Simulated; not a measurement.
`C[SiH](O)S` + `C=C[SiH](O)O` → `C=C[Si@@H](O)O[Si@@H](C)O` + H₂S  (ligand exchange at the Si–S bond)

Computed with an electronic-structure code on PBE0-D4/def2-TZVP structures; ΔE is electronic, products minus reactants. CCSD(T)/CBS is the MP2 limit (def2-TZVPP, def2-QZVPP) plus CCSD(T) − MP2 in def2-TZVPP, frozen cores. This one scheme is used for every species. DFT in def2-TZVPP. B3LYP here is the variant with VWN-RPA as its local correlation; programs differ in this. One conformer a species, not always the lowest.

```csv
level,ΔE (kcal/mol),difference from CCSD(T)/CBS
PBE-D4,-11.3,3.6
r2SCAN-D4,-14.1,0.8
PBE0-D4,-12.7,2.2
B3LYP-D4,-15.8,-0.9
ωB97X-V,-14.9,0.0
ωB97M-V,-15.0,-0.1
B2PLYP,-14.8,0.1
PBE,-10.2,4.7
r2SCAN,-13.6,1.3
PBE0,-11.6,3.3
B3LYP,-14.2,0.7
HF/def2-TZVPP,-17.8,-2.9
MP2/def2-TZVPP,-14.6,0.3
SCS-MP2/def2-TZVPP,-15.6,-0.7
CCSD/def2-TZVPP,-16.2,-1.3
CCSD(T)/def2-TZVPP,-15.7,-0.8
HF/def2-QZVPP,-18.3,-3.4
MP2/def2-QZVPP,-14.3,0.6
SCS-MP2/def2-QZVPP,-15.3,-0.4
HF/CBS(def2),-18.3,-3.4
MP2/CBS(def2),-13.9,1.0
CCSD/CBS(def2),-15.4,-0.5
CCSD(T)/CBS,-14.9,0
```

Largest T1 diagnostic among the species: 0.012.

The D4 term adds −1.6 kcal/mol with B3LYP and −1.1 kcal/mol with PBE0; it sums over pairs of atoms, weighted by their polarisabilities, and B3LYP, whose exchange is more repulsive, gets the larger term. In def2-TZVPP, CCSD(T) changes the Hartree–Fock value by +2.2 kcal/mol (the triples alone add +0.5 kcal/mol) and MP2 changes it by +3.2 kcal/mol. From PBE to PBE0 (25 % exact exchange), in def2-TZVPP and without D4, ΔE moves by −1.4 kcal/mol.

CCSD(T)/CBS has its own doubt, a few kJ/mol and more with outer-core shells, so smaller differences from it don't rank the levels.

Wall-clock times of runs on species here (3 to 18 atoms): PBE-D4/def2-TZVPP single point (4 runs), 0.2 to 4.9 s each on 2 to 4 threads, plus one NVIDIA H100 GPU for one of the runs; PBE0-D4/def2-TZVP vibrational analysis (3 runs), 2.9 s to 2.5 min each on 2 to 4 threads. The processor was Arm Neoverse V2 (where recorded). Some hosts and some GPUs were shared, so the times are rough. The program was a development build.
